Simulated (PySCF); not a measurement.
Identify the compound

The spectra below were simulated for a compound C$_{6}$H$_{8}$N$_{2}$.

1H NMR (500 MHz, computed): δ 7.88 (d, 1H), 7.46 (d, 1H), 3.52 (s, 2H), 1.22 (m, 2H), 1.11 (m, 2H).

13C{1H} NMR (computed): δ 159.5 (CH2), 127.5 (C), 72.3 (CH2), 16.8 (CH2, 2C), 12.2 (C).

- GIAO PBE0/pcSseg-1 shieldings
- geometry from GFN2-xTB
- code: PySCF 2.14.0 with density-fitted response routines
- averaged over atoms made equivalent by symmetry, fast rotation or ring inversion, one conformer, relativity neglected, no solvent model

References, each an isolated molecule treated in the same way: 1H (σref 31.72), 13C (σref 186.93) against TMS.

Q: Choose the structure that fits.
A. C=C/C=N\N=C\C=C
B. Nc1ccccc1N
C. c1cnn(C2CC2)c1
D. C=NCC1(C#N)CC1

A: D. 

1. The formula gives 4 degrees of unsaturation (1 ring in the answer).
2. 5 carbon signals for 6 carbons: some carbons are equivalent by symmetry or fast rotation.
3. Carbon types of the structure: 2 × C, 4 × CH2, which accounts for all hydrogens.
4. δC 159.5: C=N carbon.
5. δC 127.5: nitrile carbon; C≡N carbons fall here, among the sp2 signals but without a proton.
6. δC 72.3: sp3 CH2 bonded to N; deshielded by the electronegative neighbour.
7. δC 16.8, 12.2: three-membered-ring carbon; carbons of three-membered rings are unusually shielded.
8. δH 3.52: hydrogen on an sp3 CH2 bonded to N; its carbon carries N, hence the downfield position.

The others: c1cnn(C2CC2)c1 would give 6 signals for carbon-bound and other non-exchanging H, not 5; Nc1ccccc1N would give 3 carbon signals, not 5; C=C/C=N\N=C\C=C would give 6 carbon signals, not 5.

Shifts are as computed. Against solution values, carbons near 30 ppm lie about +3 ppm off and those near 130 ppm about +5 ppm. Of 1211 compounds with measured shifts, 218 miss one by over three times the rms of a fit or turn the order of signals round; such compounds aren't used in these exercises. No couplings were computed; multiplicities are counted from neighbouring protons, with m where these are inequivalent, close in shift, in a saturated or five-membered ring or joined by F or P, and br s for small geminal =CH2 splittings.

Time and hardware: 4 timed runs behind this (PBE0/pcSseg-1 NMR shielding; inputs of 16 atoms) needed 22 to 42 s of wall time each, on one thread of Arm Neoverse V2 (where recorded). Some hosts were shared with other jobs.
